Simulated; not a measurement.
Reactions of BH4N (`BN`).

Gas-phase electronic energies from the program, PBE0-D4/def2-TZVP geometries. CBS: MP2 limit from def2 TZ/QZ plus the TZ coupled-cluster correction, frozen cores. This one scheme is used for every species, atoms too. Functionals use def2-TZVPP. No spin–orbit coupling; open shells (•) take unrestricted orbitals. Spin–orbit coupling would lower the free atoms: a little for Cl. For As outer-core shells are correlated without core-valence functions, so the limit isn't a true one: a few kJ/mol of doubt a bond, and 10 to 20 or more in all where bonds break to atoms. Scalar relativity is left out up to krypton. One conformer a species, not always the lowest.

```csv
reaction,CCSD(T)/CBS(def2) (kJ/mol)
`BN` + `OC(F)Cl` → `BOC(F)Cl` + NH₃,?
`BN` + `N[AsH2]` → `B[AsH]N` + NH₃,123
`BN` + `C=C=N` → `BN=C=C` + NH₃,20
`BN` + `N=CF` → `BN=CF` + NH₃,34
`BN` + `C=C=CN` → `BNC=C=C` + NH₃,-11
`BN` + Cl• → `B[NH]`• + HCl,?
`BN` + `[NH2][AlH2]` → `B[NH][AlH2]` + NH₃,16
```

(1) Fill in the missing values. (An estimate is asked.)

Largest T1 diagnostic: 0.030, for `B[NH]`•, so its coupled-cluster energy is less sure.

Answers

(1) The calculation gave: `BN` + `OC(F)Cl` → `BOC(F)Cl` + NH₃: +18.4 kJ/mol; `BN` + Cl• → `B[NH]`• + HCl: +65.8 kJ/mol.

Wall-clock times of runs on species here (2 to 11 atoms): PBE0-D4/def2-TZVPP single point (16 runs), 0.2 to 4 s each; PBE0-D4/def2-TZVP vibrational analysis (16 runs), 1.5 s to 3.3 min each. They ran on 2 to 4 threads of various AMD EPYC, Arm Neoverse and Intel Xeon processors (where recorded). Some hosts were shared, so the times are rough. The program was a development build.
